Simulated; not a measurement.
The gradient vanishes at this geometry of [LaCl3]+.

```xyz
4

La    -0.7298     0.3517    -1.3713
Cl    -1.3243    -1.4283     0.6109
Cl     0.8732     1.8246     0.2755
Cl     1.1810    -0.7479     0.4849
```
Charge +1, spin multiplicity 4.

Question: A frequency calculation with PBE0/def2-TZVP with def2 ECPs, unrestricted follows. What does it show?

Answer: Minimum. Modes (cm⁻¹): 57, 140, 198, 223, 258, 282. At this level the state lies 380.5 kJ/mol above the end found at multiplicity 2. At this point <S²> = 3.76. Spin–orbit coupling is left out, which matters for heavy atoms.
